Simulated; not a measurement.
The input (input.yaml):

```yaml
crystal:
  periodic: [false, false, false]
  atoms:
    - { symbol: Si, position_ang: [-0.119975, -0.190139, -0.163822] }
    - { symbol: H, position_ang: [0.013186, -0.043161, 1.281924] }
    - { symbol: Cl, position_ang: [1.733178, -0.428977, -1.011615] }
    - { symbol: Cl, position_ang: [-1.132512, 1.416855, -0.93206] }
    - { symbol: H, position_ang: [-0.893418, -1.380325, -0.511695] }
    - { symbol: S, position_ang: [1.450566, 2.295823, 1.501517] }
    - { symbol: H, position_ang: [2.64987, 1.767005, 1.70609] }
    - { symbol: H, position_ang: [0.799505, 1.358519, 2.24826] }
basis:
  gaussian: { orbitals: "6-31G*" }
hamiltonian:
  xc: hf
relax:
  f_tol: 0.03
  max_steps: 50
```

Launched with:

```bash
$ dft run input.yaml --threads 1 --pin off --max-ram 2048MiB --backend cpu --events-out ev --progress --plain --runs-dir out
```

Hardware: 1 thread of Intel(R) Xeon(R) 6975P-C (Granite Rapids) (shared host).

**Question.** Roughly how long does this run take, and how much memory?

**Answer.** 41 s, with a peak of 0.18 GiB, for 32 ionic steps.
